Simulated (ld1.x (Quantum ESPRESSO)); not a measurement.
## Pseudopotential generation for protactinium: RRKJ, PBE, scalar-relativistic.

- Element: Pa (Z = 91)
- Generator: ld1.x (Quantum ESPRESSO) 7.5
- Type: norm-conserving RRKJ (Kleinman–Bylander form)
- Functional: PBE
- Relativity: scalar-relativistic
- Frozen core: [Rn]
- Valence charge: 5
- Reference configuration: 5f2 6d1 7s2 7p0
- Partial waves: 7p (bound, empty): rc 4.00 bohr; 6d (bound): rc 3.95 bohr; 5f (bound): rc 1.68 bohr; 7s (bound): rc 2.80 bohr
- Local potential: the s channel
- Core correction: Bessel-smoothed model core, default radius (core density twice the valence density)

What the tests gave:

```json
{
  "Cutoffs needed": "70 Ry and 80 Ry (the cutoffs (Ry, on a coarse ladder) from which the occupation-weighted sum of valence levels, in a spherical-Bessel basis at the reference potential, stays within 10 and 1 mRy of its value at 400 Ry)",
  "Ghost test": "no extra level below or beside the all-electron valence levels (p, d, f, s tested) (spherical-Bessel basis up to 400 Ry, 20 bohr box)",
  "Largest excitation error": "-315 meV (all-electron minus pseudo) for 5f2 6d0 7s0 7p0, out of 7 test configurations"
}
```

Generation and tests took about 3.8 s on one core of a shared server CPU.
